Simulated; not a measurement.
**Nudged elastic band run: FGeH₆OSi**

Input file:

```yaml
crystal:
  periodic: [false, false, false]
  atoms:
    - { symbol: Ge, position_ang: [0.016375, -0.211179, -0.310073] }
    - { symbol: H, position_ang: [-0.098113, -0.031826, 1.207732] }
    - { symbol: O, position_ang: [1.749915, -0.348273, -0.648366] }
    - { symbol: H, position_ang: [1.957417, -0.46784, -1.585055] }
    - { symbol: F, position_ang: [-0.561533, 1.248058, -1.082698] }
    - { symbol: H, position_ang: [-0.792686, -1.35444, -0.95153] }
    - { symbol: Si, position_ang: [-0.012744, 0.133868, 4.290982] }
    - { symbol: H, position_ang: [-0.82125, -1.103147, 4.504025] }
    - { symbol: H, position_ang: [1.375761, -0.034582, 4.809861] }
    - { symbol: H, position_ang: [-0.679842, 1.32336, 4.896223] }
magnetization:
  spin_polarized: true
  initial_magnetization: 1
basis:
  gaussian: { orbitals: def2-SVP }
hamiltonian:
  xc: b3lyp
  dispersion: d4
neb:
  order_check: false
  images: 5
  f_tol: 0.03
  max_iterations: 60
  final_atoms:
    - { symbol: Ge, position_ang: [-0.11191675, -0.62626934, -0.25529479] }
    - { symbol: H, position_ang: [-0.84108642, 0.99312877, 2.46392476] }
    - { symbol: O, position_ang: [1.60073079, -0.12450726, -0.14660227] }
    - { symbol: H, position_ang: [2.18104836, -0.7947675, 0.24096372] }
    - { symbol: F, position_ang: [-0.92157423, 0.91642464, -0.41217318] }
    - { symbol: H, position_ang: [-0.3919539, -1.35926809, -1.62620311] }
    - { symbol: Si, position_ang: [-0.04679362, 0.23424123, 3.46823031] }
    - { symbol: H, position_ang: [-0.73661049, -1.05113976, 3.77845371] }
    - { symbol: H, position_ang: [1.29883853, -0.06547868, 2.90117453] }
    - { symbol: H, position_ang: [0.10261773, 1.031635, 4.71862732] }
  initial_path:
    images:
      - { positions_ang: [[0.016375, -0.211179, -0.310073], [-0.098113, -0.031826, 1.207732], [1.749915, -0.348273, -0.648366], [1.957417, -0.46784, -1.585055], [-0.561533, 1.248058, -1.082698], [-0.792686, -1.35444, -0.95153], [-0.012744, 0.133868, 4.290982], [-0.82125, -1.103147, 4.504025], [1.375761, -0.034582, 4.809861], [-0.679842, 1.32336, 4.896223]] }
      - { positions_ang: [[0.01013711, -0.14121225, -0.20662843], [-0.06533239, -0.02131766, 1.40524087], [1.72191503, -0.23152439, -0.62941777], [1.96633992, -0.62839705, -1.29275619], [-0.64014489, 1.28791223, -0.90804851], [-0.77191233, -1.32559941, -0.8057578], [-0.00758292, 0.08946369, 4.04740685], [-0.79339464, -1.12168753, 4.35246435], [1.37659695, -0.04340074, 4.5551502], [-0.66332185, 1.28976211, 4.61344743]] }
      - { positions_ang: [[0.00389922, -0.07124551, -0.10318387], [-0.03255179, -0.01080932, 1.60274974], [1.69391507, -0.11477577, -0.61046955], [1.97526284, -0.7889541, -1.00045738], [-0.71875678, 1.32776646, -0.73339902], [-0.75113865, -1.29675882, -0.6599856], [-0.00242184, 0.04505938, 3.8038317], [-0.76553928, -1.14022807, 4.20090371], [1.3774329, -0.05221949, 4.3004394], [-0.64680169, 1.25616423, 4.33067186]] }
      - { positions_ang: [[-0.00233867, -0.00127876, 0.0002607], [0.00022882, -0.00030098, 1.80025861], [1.6659151, 0.00197284, -0.59152132], [1.98418577, -0.94951115, -0.70815857], [-0.79736867, 1.3676207, -0.55874954], [-0.73036498, -1.26791824, -0.5142134], [0.00273925, 0.00065507, 3.56025656], [-0.73768392, -1.1587686, 4.04934306], [1.37826885, -0.06103823, 4.04572861], [-0.63028154, 1.22256634, 4.0478963]] }
      - { positions_ang: [[-0.03886469, -0.20960895, -0.08492446], [-0.2802096, 0.33084227, 2.02148066], [1.644187, -0.04018719, -0.44321497], [2.04980663, -0.89792994, -0.39178448], [-0.83877052, 1.21722201, -0.50989075], [-0.61756129, -1.29836819, -0.88487664], [-0.01377171, 0.07851713, 3.52958114], [-0.73732611, -1.12289232, 3.95904661], [1.35179208, -0.06251838, 3.66421058], [-0.38598178, 1.15892256, 4.27147331]] }
      - { positions_ang: [[-0.07539072, -0.41793914, -0.17010963], [-0.56064801, 0.66198552, 2.24270271], [1.62245889, -0.08234723, -0.29490862], [2.1154275, -0.84634872, -0.07541038], [-0.88017237, 1.06682333, -0.46103196], [-0.50475759, -1.32881814, -1.25553987], [-0.03028267, 0.15637918, 3.49890573], [-0.7369683, -1.08701604, 3.86875016], [1.3253153, -0.06399853, 3.28269255], [-0.14168203, 1.09527878, 4.49505031]] }
      - { positions_ang: [[-0.11191675, -0.62626934, -0.25529479], [-0.84108642, 0.99312877, 2.46392476], [1.60073079, -0.12450726, -0.14660227], [2.18104836, -0.7947675, 0.24096372], [-0.92157423, 0.91642464, -0.41217318], [-0.3919539, -1.35926809, -1.62620311], [-0.04679362, 0.23424123, 3.46823031], [-0.73661049, -1.05113976, 3.77845371], [1.29883853, -0.06547868, 2.90117453], [0.10261773, 1.031635, 4.71862732]] }
```

Run as:

```bash
$ dft run input.yaml --threads 4 --pin off --max-ram 5120MiB --backend cpu --events-out ev --progress --plain --runs-dir out
```

Output, in part (warnings, iteration lines):

```
NEB end point (image 0): max|allowed force component| = 1.761e-2 eV/Å (the criterion of neb.relax_end_points is 1.000e-2)
NEB end point (image 6): max|allowed force component| = 1.392e-2 eV/Å (the criterion of neb.relax_end_points is 1.000e-2)
NEB iter   1: max|band force component| = 1.181e1 eV/Å  barrier→ = 1.0167 eV  barrier← = 1.3653 eV  Δτ_max = 0.2000 Å  (194 SCF iters)
NEB iter   2: max|band force component| = 1.161e0 eV/Å  barrier→ = 0.1944 eV  barrier← = 0.5430 eV  Δτ_max = 0.2000 Å  (158 SCF iters)
NEB iter   3: max|band force component| = 1.407e0 eV/Å  barrier→ = 0.1769 eV  barrier← = 0.5255 eV  Δτ_max = 0.1005 Å  (153 SCF iters)
NEB iter   4: max|band force component| = 7.550e-1 eV/Å  barrier→ = 0.1545 eV  barrier← = 0.5031 eV  Δτ_max = 0.1000 Å  (152 SCF iters)
NEB iter   5: max|band force component| = 3.917e-1 eV/Å  barrier→ = 0.1427 eV  barrier← = 0.4913 eV  CI = image 2  Δτ_max = 0.1004 Å  (149 SCF iters)
NEB iter   6: max|band force component| = 2.401e-1 eV/Å  barrier→ = 0.1621 eV  barrier← = 0.5107 eV  CI = image 2  Δτ_max = 0.1006 Å  (152 SCF iters)
NEB iter   7: max|band force component| = 2.337e-1 eV/Å  barrier→ = 0.1501 eV  barrier← = 0.4987 eV  CI = image 2  Δτ_max = 0.1002 Å  (145 SCF iters)
NEB iter   8: max|band force component| = 2.103e-1 eV/Å  barrier→ = 0.1369 eV  barrier← = 0.4855 eV  CI = image 2  Δτ_max = 0.1014 Å  (150 SCF iters)
NEB iter   9: max|band force component| = 1.325e-1 eV/Å  barrier→ = 0.1243 eV  barrier← = 0.4729 eV  CI = image 2  Δτ_max = 0.0506 Å  (152 SCF iters)
NEB iter  10: max|band force component| = 1.855e-1 eV/Å  barrier→ = 0.1205 eV  barrier← = 0.4691 eV  CI = image 2  Δτ_max = 0.0250 Å  (143 SCF iters)
NEB iter  11: max|band force component| = 1.926e-1 eV/Å  barrier→ = 0.1181 eV  barrier← = 0.4666 eV  CI = image 2  Δτ_max = 0.0501 Å  (138 SCF iters)
NEB iter  12: max|band force component| = 1.821e-1 eV/Å  barrier→ = 0.1130 eV  barrier← = 0.4616 eV  CI = image 2  Δτ_max = 0.0976 Å  (143 SCF iters)
NEB iter  13: max|band force component| = 8.291e-2 eV/Å  barrier→ = 0.1071 eV  barrier← = 0.4556 eV  CI = image 2  Δτ_max = 0.1560 Å  (145 SCF iters)
NEB iter  14: max|band force component| = 1.644e-1 eV/Å  barrier→ = 0.1075 eV  barrier← = 0.4561 eV  CI = image 2  Δτ_max = 0.0605 Å  (149 SCF iters)
NEB iter  15: max|band force component| = 1.222e-1 eV/Å  barrier→ = 0.1058 eV  barrier← = 0.4544 eV  CI = image 2  Δτ_max = 0.0822 Å  (144 SCF iters)
NEB iter  16: max|band force component| = 1.245e-1 eV/Å  barrier→ = 0.1052 eV  barrier← = 0.4538 eV  CI = image 2  Δτ_max = 0.0411 Å  (148 SCF iters)
NEB iter  17: max|band force component| = 3.851e-2 eV/Å  barrier→ = 0.1052 eV  barrier← = 0.4537 eV  CI = image 2  Δτ_max = 0.0799 Å  (140 SCF iters)
NEB iter  18: max|band force component| = 8.097e-2 eV/Å  barrier→ = 0.1051 eV  barrier← = 0.4537 eV  CI = image 2  Δτ_max = 0.0400 Å  (143 SCF iters)
NEB iter  19: max|band force component| = 7.087e-2 eV/Å  barrier→ = 0.1051 eV  barrier← = 0.4536 eV  CI = image 2  Δτ_max = 0.0401 Å  (139 SCF iters)
NEB iter  20: max|band force component| = 4.041e-2 eV/Å  barrier→ = 0.1050 eV  barrier← = 0.4536 eV  CI = image 2  Δτ_max = 0.0403 Å  (137 SCF iters)
NEB iter  21: max|band force component| = 4.174e-2 eV/Å  barrier→ = 0.1050 eV  barrier← = 0.4536 eV  CI = image 2  Δτ_max = 0.0403 Å  (140 SCF iters)
NEB iter  22: max|band force component| = 3.891e-2 eV/Å  barrier→ = 0.1050 eV  barrier← = 0.4536 eV  CI = image 2  Δτ_max = 0.0402 Å  (140 SCF iters)
NEB iter  23: max|band force component| = 3.106e-2 eV/Å  barrier→ = 0.1050 eV  barrier← = 0.4536 eV  CI = image 2  Δτ_max = 0.0402 Å  (140 SCF iters)
NEB iter  24: max|band force component| = 3.638e-2 eV/Å  barrier→ = 0.1050 eV  barrier← = 0.4535 eV  CI = image 2  Δτ_max = 0.0200 Å  (140 SCF iters)
NEB iter  25: max|band force component| = 3.788e-2 eV/Å  barrier→ = 0.1050 eV  barrier← = 0.4535 eV  CI = image 2  Δτ_max = 0.0200 Å  (139 SCF iters)
NEB iter  26: max|band force component| = 4.149e-2 eV/Å  barrier→ = 0.1050 eV  barrier← = 0.4535 eV  CI = image 2  Δτ_max = 0.0401 Å  (137 SCF iters)
NEB iter  27: max|band force component| = 4.612e-2 eV/Å  barrier→ = 0.1050 eV  barrier← = 0.4535 eV  CI = image 2  Δτ_max = 0.0401 Å  (139 SCF iters)
NEB iter  28: max|band force component| = 5.287e-2 eV/Å  barrier→ = 0.1050 eV  barrier← = 0.4535 eV  CI = image 2  Δτ_max = 0.0401 Å  (134 SCF iters)
NEB iter  29: max|band force component| = 6.045e-2 eV/Å  barrier→ = 0.1050 eV  barrier← = 0.4535 eV  CI = image 2  Δτ_max = 0.0401 Å  (135 SCF iters)
NEB iter  30: max|band force component| = 7.045e-2 eV/Å  barrier→ = 0.1050 eV  barrier← = 0.4535 eV  CI = image 2  Δτ_max = 0.0400 Å  (133 SCF iters)
NEB iter  31: max|band force component| = 7.649e-2 eV/Å  barrier→ = 0.1050 eV  barrier← = 0.4535 eV  CI = image 2  Δτ_max = 0.0401 Å  (135 SCF iters)
NEB iter  32: max|band force component| = 8.037e-2 eV/Å  barrier→ = 0.1050 eV  barrier← = 0.4535 eV  CI = image 2  Δτ_max = 0.0798 Å  (135 SCF iters)
NEB iter  33: max|band force component| = 8.573e-2 eV/Å  barrier→ = 0.1050 eV  barrier← = 0.4535 eV  CI = image 2  Δτ_max = 0.0401 Å  (137 SCF iters)
NEB iter  34: max|band force component| = 9.259e-2 eV/Å  barrier→ = 0.1050 eV  barrier← = 0.4535 eV  CI = image 2  Δτ_max = 0.0401 Å  (136 SCF iters)
NEB iter  35: max|band force component| = 9.934e-2 eV/Å  barrier→ = 0.1050 eV  barrier← = 0.4535 eV  CI = image 2  Δτ_max = 0.0401 Å  (133 SCF iters)
NEB iter  36: max|band force component| = 9.521e-2 eV/Å  barrier→ = 0.1050 eV  barrier← = 0.4535 eV  CI = image 2  Δτ_max = 0.0401 Å  (133 SCF iters)
NEB iter  37: max|band force component| = 9.278e-2 eV/Å  barrier→ = 0.1050 eV  barrier← = 0.4535 eV  CI = image 2  Δτ_max = 0.0401 Å  (137 SCF iters)
NEB iter  38: max|band force component| = 7.329e-2 eV/Å  barrier→ = 0.1050 eV  barrier← = 0.4535 eV  CI = image 2  Δτ_max = 0.0400 Å  (136 SCF iters)
NEB iter  39: max|band force component| = 9.417e-2 eV/Å  barrier→ = 0.1049 eV  barrier← = 0.4535 eV  CI = image 2  Δτ_max = 0.0400 Å  (137 SCF iters)
NEB iter  40: max|band force component| = 6.333e-2 eV/Å  barrier→ = 0.1049 eV  barrier← = 0.4535 eV  CI = image 2  Δτ_max = 0.0803 Å  (139 SCF iters)
NEB iter  41: max|band force component| = 6.330e-2 eV/Å  barrier→ = 0.1049 eV  barrier← = 0.4535 eV  CI = image 2  Δτ_max = 0.0803 Å  (143 SCF iters)
NEB iter  42: max|band force component| = 6.489e-2 eV/Å  barrier→ = 0.1049 eV  barrier← = 0.4535 eV  CI = image 2  Δτ_max = 0.0803 Å  (147 SCF iters)
NEB iter  43: max|band force component| = 5.940e-2 eV/Å  barrier→ = 0.1049 eV  barrier← = 0.4535 eV  CI = image 2  Δτ_max = 0.0803 Å  (145 SCF iters)
NEB iter  44: max|band force component| = 5.567e-2 eV/Å  barrier→ = 0.1049 eV  barrier← = 0.4534 eV  CI = image 2  Δτ_max = 0.0803 Å  (146 SCF iters)
NEB iter  45: max|band force component| = 6.117e-2 eV/Å  barrier→ = 0.1049 eV  barrier← = 0.4534 eV  CI = image 2  Δτ_max = 0.0802 Å  (142 SCF iters)
NEB iter  46: max|band force component| = 1.160e-1 eV/Å  barrier→ = 0.1048 eV  barrier← = 0.4534 eV  CI = image 2  Δτ_max = 0.0803 Å  (142 SCF iters)
NEB iter  47: max|band force component| = 1.249e-1 eV/Å  barrier→ = 0.1048 eV  barrier← = 0.4534 eV  CI = image 2  Δτ_max = 0.1607 Å  (146 SCF iters)
NEB iter  48: max|band force component| = 2.108e-1 eV/Å  barrier→ = 0.1048 eV  barrier← = 0.4534 eV  CI = image 2  Δτ_max = 0.0802 Å  (153 SCF iters)
NEB iter  49: max|band force component| = 2.323e-1 eV/Å  barrier→ = 0.1047 eV  barrier← = 0.4532 eV  CI = image 2  Δτ_max = 0.1259 Å  (150 SCF iters)
NEB iter  50: max|band force component| = 8.224e-2 eV/Å  barrier→ = 0.1046 eV  barrier← = 0.4532 eV  CI = image 2  Δτ_max = 0.1613 Å  (141 SCF iters)
NEB iter  51: max|band force component| = 8.607e-2 eV/Å  barrier→ = 0.1046 eV  barrier← = 0.4531 eV  CI = image 2  Δτ_max = 0.0802 Å  (145 SCF iters)
NEB iter  52: max|band force component| = 7.153e-2 eV/Å  barrier→ = 0.1045 eV  barrier← = 0.4531 eV  CI = image 2  Δτ_max = 0.0802 Å  (138 SCF iters)
NEB iter  53: max|band force component| = 6.260e-2 eV/Å  barrier→ = 0.1044 eV  barrier← = 0.4530 eV  CI = image 2  Δτ_max = 0.0801 Å  (137 SCF iters)
NEB iter  54: max|band force component| = 7.690e-2 eV/Å  barrier→ = 0.1044 eV  barrier← = 0.4529 eV  CI = image 2  Δτ_max = 0.0400 Å  (140 SCF iters)
NEB iter  55: max|band force component| = 6.016e-2 eV/Å  barrier→ = 0.1043 eV  barrier← = 0.4528 eV  CI = image 2  Δτ_max = 0.0399 Å  (141 SCF iters)
NEB iter  56: max|band force component| = 4.329e-2 eV/Å  barrier→ = 0.1042 eV  barrier← = 0.4528 eV  CI = image 2  Δτ_max = 0.0403 Å  (140 SCF iters)
NEB iter  57: max|band force component| = 3.859e-2 eV/Å  barrier→ = 0.1040 eV  barrier← = 0.4525 eV  CI = image 2  Δτ_max = 0.0403 Å  (139 SCF iters)
NEB iter  58: max|band force component| = 4.189e-2 eV/Å  barrier→ = 0.1037 eV  barrier← = 0.4523 eV  CI = image 2  Δτ_max = 0.0399 Å  (138 SCF iters)
NEB iter  59: max|band force component| = 4.933e-2 eV/Å  barrier→ = 0.1035 eV  barrier← = 0.4521 eV  CI = image 2  Δτ_max = 0.0399 Å  (142 SCF iters)
NEB iter  60: max|band force component| = 5.070e-2 eV/Å  barrier→ = 0.1034 eV  barrier← = 0.4519 eV  CI = image 2  Δτ_max = 0.0400 Å  (142 SCF iters)
Error: NEB band did not converge after 60 iterations: max|band force component| = 5.07e-2 eV/Å (threshold 3.0e-2); raise `neb.max_iterations` in a new run, which can start from the last band evaluated (`neb.initial_path`, with `crystal.atoms` and `neb.final_atoms` set to its first and last images), …
```

It did not converge within its limit. The band didn't meet its force threshold, so its energies are provisional: the largest band force was still 0.05 eV/Å, and over the last iterations the top stayed at 0.10 eV. Neighbouring images lie up to 5.1 Å apart, so the band is torn or far too coarse. Inner images lie below an end point, which means an intermediate or an end that isn't the lowest structure nearby.

Final band (atoms are numbered from 1 in the order of the input):

| image | path coordinate (Å) | energy (eV) | Ge1–H2 (Å) | H2–Si7 (Å) |
| --- | --- | --- | --- | --- |
| 0 | 0.00 | 0.000 | 1.53 | 3.09 |
| 1 | 5.08 | -0.135 | 1.53 | 4.51 |
| 2 | 10.15 | 0.103 | 1.67 | 1.97 |
| 3 | 12.69 | -0.438 | 2.84 | 1.49 |
| 4 | 15.23 | -0.417 | 3.44 | 1.49 |
| 5 | 17.76 | -0.402 | 3.17 | 1.49 |
| 6 | 20.30 | -0.349 | 3.25 | 1.49 |

Run time: 13 min on 4 threads of Arm Neoverse V1 (shared host), peak memory 0.37 GiB.
